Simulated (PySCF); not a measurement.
Constitutional and geometric isomers with formula CH8Si3. Isolated molecules, 0 K electronic values unless said otherwise. One relaxed conformer stands for each flexible species; it need not be the lowest. Strings in code marks are SMILES.

All values below come from PySCF 2.14.0 with ωB97X-D3(BJ)/def2-TZVP // PBE0-D3(BJ)/def2-TZVP. Delta-SCF ions had no search for a lower state. Excitations are Tamm–Dancoff values on a coarser integration grid. The basis has no diffuse functions, so Rydberg states are missing or too high.

```csv
species,HOMO–LUMO gap (eV),vertical ionisation energy (Delta-SCF) (eV),S1 excitation (TDA) (eV),S1 oscillator strength
`[SiH2]1[Si@H]([SiH3])C1`,10.33,8.62,5.54,0.041
`C[Si](=[SiH2])[SiH3]`,8.00,7.47,4.06,0.002
`C/[SiH]=[SiH]/[SiH3]`,7.96,7.49,4.20,0.465
`C[SiH]1[SiH2][SiH2]1`,9.94,8.64,4.47,0.001
```
